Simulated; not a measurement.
The numbers below are computed, except where a source is named.
Species: Np1.4+. Configuration: [Hg] 5f4 6p(up 3, down 2.6) 6d1 7s1 (fractional occupations, a model configuration). Code: a radial shooting solver on a logarithmic mesh with Libxc functionals. Model: scalar-relativistic Kohn-Sham, r2SCAN, spin-polarised, spherical densities, finite nucleus; open shells are filled with parallel spins first (spin-orbit coupling, left out, can overturn this in heavy ions); meta-GGA in the generalised Kohn-Sham scheme; Fermi nuclear charge, rms radius 5.7436 fm.

Radial electron density D(r) = 4 pi r^2 rho(r):

| r (bohr) | D(r) (e/bohr) | spin D(r) |
|---|---|---|
| 0.001179 | 28.76 | 0.000817 |
| 0.001383 | 35.03 | 0.000986 |
| 0.001623 | 42.37 | 0.00118 |
| 0.00189 | 50.38 | 0.00138 |
| 0.002217 | 59.90 | 0.00162 |
| 0.002602 | 70.45 | 0.00187 |
| 0.003054 | 81.81 | 0.00211 |
| 0.003555 | 93.01 | 0.00233 |
| 0.004172 | 104.7 | 0.00253 |
| 0.004896 | 115.6 | 0.00268 |
| 0.005699 | 124.4 | 0.00274 |
| 0.006688 | 131.1 | 0.00272 |
| 0.007849 | 134.5 | 0.00264 |
| 0.009137 | 134.4 | 0.00255 |
| 0.01072 | 130.9 | 0.00256 |
| 0.01258 | 125.4 | 0.00285 |
| 0.01465 | 120.4 | 0.00357 |
| 0.01719 | 118.2 | 0.00499 |
| 0.02017 | 122.1 | 0.00713 |
| 0.02348 | 132.7 | 0.00959 |
| 0.02756 | 149.9 | 0.0120 |
| 0.03234 | 168.4 | 0.0132 |
| 0.03765 | 180.8 | 0.0123 |
| 0.04418 | 182.6 | 0.00965 |
| 0.05185 | 171.7 | 0.00759 |
| 0.06036 | 156.0 | 0.0112 |
| 0.07083 | 145.3 | 0.0281 |
| 0.08312 | 149.6 | 0.0654 |
| 0.09755 | 165.5 | 0.127 |
| 0.1136 | 176.7 | 0.212 |
| 0.1333 | 168.6 | 0.337 |
| 0.1564 | 141.0 | 0.504 |
| 0.1821 | 115.4 | 0.691 |
| 0.2137 | 108.8 | 0.855 |
| 0.2507 | 121.0 | 0.863 |
| 0.2919 | 128.1 | 0.655 |
| 0.3425 | 113.1 | 0.288 |
| 0.402 | 81.89 | 0.0205 |
| 0.4679 | 56.10 | 0.105 |
| 0.5491 | 43.71 | 0.650 |
| 0.6444 | 40.55 | 1.57 |
| 0.7502 | 36.46 | 2.49 |
| 0.8804 | 28.40 | 3.22 |
| 1.033 | 20.18 | 3.58 |
| 1.203 | 14.90 | 3.50 |
| 1.411 | 11.51 | 3.03 |
| 1.656 | 8.737 | 2.38 |
| 1.928 | 6.124 | 1.81 |
| 2.263 | 3.757 | 1.38 |
| 2.655 | 2.144 | 1.11 |
| 3.116 | 1.220 | 0.869 |
| 3.628 | 0.7200 | 0.623 |
| 4.257 | 0.3829 | 0.365 |
| 4.996 | 0.1685 | 0.166 |
| 5.816 | 0.05986 | 0.0596 |
| 6.825 | 0.01458 | 0.0146 |
| 8.009 | 0.002440 | 0.00244 |
| 9.324 | 0.0003019 | 0.000302 |

D(r) has 4 maxima, at r = 0.00837, 0.0418, 0.116, 0.287 bohr, and minima at 0.0169, 0.0737, 0.205 bohr, inside which lie 1.83, 10.85, 30.11 electrons.

The calculation behind this needed 0.43 s of wall time on one thread (processor not recorded).
